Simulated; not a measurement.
A set of 12 reactions (hydrogenolysis), with CCSD(T)/CBS values in kJ/mol:

```
                                                      reaction      ΔE
                               `B/N=C\Cl` + H₂ → BH₃ + `N=CCl`   103.7
                       `OC[O][SnH3]` + H₂ → `C[O][SnH3]` + H₂O   -72.0
                         `OCOC[SiH3]` + H₂ → `C[SiH3]` + `OCO`  -126.1
             `[Cl][Al]([Cl])[Cl]` + H₂ → `[Cl][AlH][Cl]` + HCl   136.8
            `C[Si](O)(F)[SiH3]` + H₂ → `C[SiH](F)[SiH3]` + H₂O    90.8
        `O[SiH](O)O[SiH](F)F` + H₂ → `F[SiH2]F` + `O[SiH](O)O`   123.7
                             `N=C(O)CO` + H₂ → `CC(=N)O` + H₂O  -119.5
                                      `OBCl` + H₂ → `BO` + HCl    80.1
                        `C[N](C)[ZnH]` + H₂ → `[ZnH2]` + `CNC`    -2.7
                       `F[CH2][ZnH]` + H₂ → `[CH3][ZnH]` + H–F  -142.6
               `CBO[SiH2][SiH3]` + H₂ → `[SiH3][SiH3]` + `CBO`    51.8
`O[Si](O)(O)N[Si](O)(O)O` + H₂ → `O[SiH](O)O` + `N[Si](O)(O)O`    73.5
```

Calculated with an electronic-structure code (gas phase, PBE0-D4/def2-TZVP geometries, no zero-point term in ΔE). CBS: MP2 limit from def2 TZ/QZ plus the TZ coupled-cluster correction, frozen cores. Small cases extrapolate CCSD(T) itself. DFT in def2-TZVPP. B3LYP here is the variant with VWN-RPA as its local correlation; programs differ in this. def2 core potentials past Kr. For Sn outer-core shells are correlated without core-valence functions, which leaves a few kJ/mol of doubt a bond. Scalar relativity is left out up to krypton. One conformer a species, not always the lowest.

Q: Give the mean, mean absolute and largest difference (level minus CCSD(T)/CBS, kJ/mol) for: r2SCAN-D4, PBE0-D4, B3LYP-D4, ωB97X-V, B2PLYP, r2SCAN, HF/def2-TZVPP, SCS-MP2/def2-TZVPP, CCSD/def2-TZVPP, CCSD(T)/def2-TZVPP, MP2/def2-QZVPP, SCS-MP2/def2-QZVPP, HF/CBS(def2), CCSD/CBS(def2). (An estimate is asked.)

A: The calculation gave: 
```
             level   mean  mean absolute  largest
         r2SCAN-D4    6.7            7.0     21.1
           PBE0-D4   -0.5            5.7     13.3
          B3LYP-D4    4.0            5.9     16.0
           ωB97X-V    0.6            5.6     14.7
            B2PLYP   -1.4            4.9     -9.0
            r2SCAN    5.2            6.1     20.2
     HF/def2-TZVPP  -14.0           15.2    -39.1
SCS-MP2/def2-TZVPP   -0.7            2.2     -4.8
   CCSD/def2-TZVPP   -4.8            5.0    -10.1
CCSD(T)/def2-TZVPP   -0.9            2.8     -7.0
    MP2/def2-QZVPP    3.0            4.9     10.8
SCS-MP2/def2-QZVPP   -0.4            1.6     -3.6
      HF/CBS(def2)  -13.7           14.9    -36.9
    CCSD/CBS(def2)   -4.0            4.0     -7.0
```

The largest T1 diagnostic in the set is 0.016, for `[ZnH2]` (customary mark 0.02).

CCSD(T)/CBS is a level of theory with its own doubt, and the functionals carry their triple-zeta basis error, so these figures describe this set and don't rank the functionals.

Wall-clock times of runs on species here (2 to 16 atoms): PBE0-D4/def2-TZVPP single point (33 runs), 0.05 to 11 s each on 2 to 4 threads, plus one NVIDIA H100 GPU for 2 of the runs; wB97X-V/def2-TZVPP single point (33 runs), 0.15 to 15 s each on 2 to 4 threads, plus one NVIDIA H100 GPU for 2 of the runs; PBE0-D4/def2-TZVP relaxation (33 runs), 0.15 s to 3.9 min each on 2 to 4 threads, plus one NVIDIA H100 GPU for 2 of the runs; PBE0-D4/def2-TZVP vibrational analysis (29 runs), 0.15 s to 4.1 min each on 2 to 4 threads, plus one NVIDIA H100 GPU for 2 of the runs. They ran on various AMD EPYC, Arm Neoverse and Intel Xeon processors (where recorded). Some hosts and some GPUs were shared with other jobs. The program was a development build.
